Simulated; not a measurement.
Consider the redistribution: `[GaH2][I]` + `BS[CH](F)[GeH3]` → `[F][GaH][I]` + `BS[CH2][GeH3]`.

Program: an electronic-structure code. Geometries: PBE0-D4/def2-TZVP. ΔE: electronic, gas phase. CBS: MP2 limit from def2 TZ/QZ plus the TZ coupled-cluster correction, frozen cores. def2 core potentials past Kr. For Ga, Ge, I outer-core shells are correlated without core-valence functions, which leaves a few kJ/mol of doubt a bond. Scalar relativity is left out up to krypton. One conformer a species, not always the lowest.

| species | CCSD(T)/def2-TZVPP energy (Eh) |
| --- | --- |
| `[GaH2][I]` | -2221.83947 |
| `BS[CH](F)[GeH3]` | -2639.49120 |
| `[F][GaH][I]` | -2321.03815 |
| `BS[CH2][GeH3]` | -2540.36698 |

**Question.** Work out ΔE.

**Answer.** ΔE = (-2321.03815) + (-2540.36698) − (-2221.83947) − (-2639.49120) = -0.07446 Eh = -195.5 kJ/mol. CCSD(T)/CBS gives -194.7 kJ/mol.

Largest T1 diagnostic among the species: 0.014.

In def2-TZVPP, CCSD(T) changes the Hartree–Fock value by −3.2 kJ/mol (the triples alone add +0.2 kJ/mol) and MP2 changes it by −15.2 kJ/mol. From PBE to PBE0 (25 % exact exchange), in def2-TZVPP and without D4, ΔE moves by −4.5 kJ/mol.

Wall times of runs on species here (4 to 11 atoms): PBE0-D4/def2-TZVPP single point (4 runs), 1.1 to 4.5 s each; CCSD(T)/def2-TZVPP single point (4 runs), 11 s to 5.6 min each. They ran on 2 to 4 threads of Arm Neoverse V1 or Arm Neoverse V2 (where recorded). Some hosts were shared, so the times are rough. The program was a development build.
